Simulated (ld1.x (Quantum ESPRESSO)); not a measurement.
PBE TM dataset for astatine, scalar-relativistic all-electron reference.

```json
{
  "Element": "At",
  "Generator": "ld1.x (Quantum ESPRESSO) 7.5",
  "Type": "norm-conserving Troullier–Martins (Kleinman–Bylander form)",
  "Functional": "PBE",
  "Relativity": "scalar-relativistic",
  "Frozen core": "[Xe] 4f14 5d10",
  "Valence charge": "7",
  "Reference configuration": "6s2 6p3 (charge +2)",
  "Partial waves": "6s (bound): rc 1.65 bohr; 6p (bound): rc 1.70 bohr",
  "Local potential": "the p channel",
  "Core correction": "a·sin(br)/r model core inside 1.20 bohr"
}
```

Calculated quality:

```json
{
 "Cutoffs needed": "40 Ry and 100 Ry (the cutoffs (Ry, on a coarse ladder) from which the occupation-weighted sum of valence levels, in a spherical-Bessel basis at the reference potential, stays within 10 and 1 mRy of its value at 400 Ry)",
 "Ghost test": "ghost state, extra bound levels that the all-electron valence spectrum of the same l lacks: s at -117.9 eV; a true bound ghost makes a file unfit for plane-wave use (spherical-Bessel basis up to 400 Ry, 20 bohr box)",
 "Largest excitation error": "-152 meV (all-electron minus pseudo) for 6s2 6p1, out of 7 test configurations"
}
```

Generation and tests took about 1.8 s on one core of a shared server CPU.
